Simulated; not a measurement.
Reactions of CH10AlBSi2, SMILES `CB[SiH2][SiH2][AlH2]`.

Calculated with an electronic-structure code (gas phase, PBE0-D4/def2-TZVP geometries, no zero-point term in ΔE). CCSD(T)/CBS is the MP2 limit (def2-TZVPP, def2-QZVPP) plus CCSD(T) − MP2 in def2-TZVPP, frozen cores. This one scheme is used for every species. Functionals use def2-TZVPP. def2 core potentials past Kr. For Sn outer-core shells are correlated without core-valence functions, which leaves a few kJ/mol of doubt a bond. Each species was taken in one conformer, which may not be the lowest. Close contacts that the SMILES don't draw, and that count in the energies: H···Al 1.96 Å in `[AlH2][SiH2][CH2][SnH3]`; H···Al 2.01 Å in `[AlH2][SiH2][SiH2][SiH3]`; Cl···Al 2.53 Å in `[AlH2][SiH2][SiH2]Cl`.

```csv
reaction,CCSD(T)/CBS(def2) (eV)
`CB[SiH2][SiH2][AlH2]` + CH₄ → `C[SiH2][SiH2][AlH2]` + `BC`,0.04
`CB[SiH2][SiH2][AlH2]` + `CC1=C(Cl)C1` → `CC1=[C]([AlH2])C1` + `CB[SiH2][SiH2]Cl`,-1.90
`CB[SiH2][SiH2][AlH2]` + `N[CH2][SnH3]` → `CB[SiH2]N` + `[AlH2][SiH2][CH2][SnH3]`,?
`CB[SiH2][SiH2][AlH2]` + H₂S → `CBS` + `[AlH2][SiH2][SiH3]`,-1.10
`CB[SiH2][SiH2][AlH2]` + HCl → `[AlH2][SiH2]Cl` + `CB[SiH3]`,-0.66
`CB[SiH2][SiH2][AlH2]` + SiH₄ → `[AlH2][SiH2][SiH2][SiH3]` + `BC`,?
`CB[SiH2][SiH2][AlH2]` + `CCO[SiH3]` → `[AlH2][SiH2]O[SiH3]` + `CB[SiH2]CC`,-1.41
`CB[SiH2][SiH2][AlH2]` + `C[SiH2]N` → `CBN[SiH2]C` + `[AlH2][SiH2][SiH3]`,?
`CB[SiH2][SiH2][AlH2]` + `BS` → `BS[SiH2]BC` + `[AlH2][SiH3]`,-0.31
`CB[SiH2][SiH2][AlH2]` + HCl → `[AlH2][SiH2][SiH2]Cl` + `BC`,-1.24
```

Fill in the missing values. (Estimate.)

The program gave: `CB[SiH2][SiH2][AlH2]` + `N[CH2][SnH3]` → `CB[SiH2]N` + `[AlH2][SiH2][CH2][SnH3]`: -1.40 eV; `CB[SiH2][SiH2][AlH2]` + SiH₄ → `[AlH2][SiH2][SiH2][SiH3]` + `BC`: -0.24 eV; `CB[SiH2][SiH2][AlH2]` + `C[SiH2]N` → `CBN[SiH2]C` + `[AlH2][SiH2][SiH3]`: -1.52 eV.

Largest T1 diagnostic: 0.015, for `BS`.

Wall-clock times of runs on species here (2 to 16 atoms): PBE0-D4/def2-TZVPP single point (27 runs), 0.2 to 6.5 s each; PBE0-D4/def2-TZVP relaxation (27 runs), 0.6 s to 2.5 min each; MP2/def2-QZVPP single point (20 runs), 12 to 50 s each; CCSD(T)/def2-TZVPP single point (27 runs), 0.25 s to 20 min each. They ran on 2 to 4 threads of various AMD EPYC, Arm Neoverse and Intel Xeon processors (where recorded). Some hosts were shared, so the times are rough. The program was a development build.
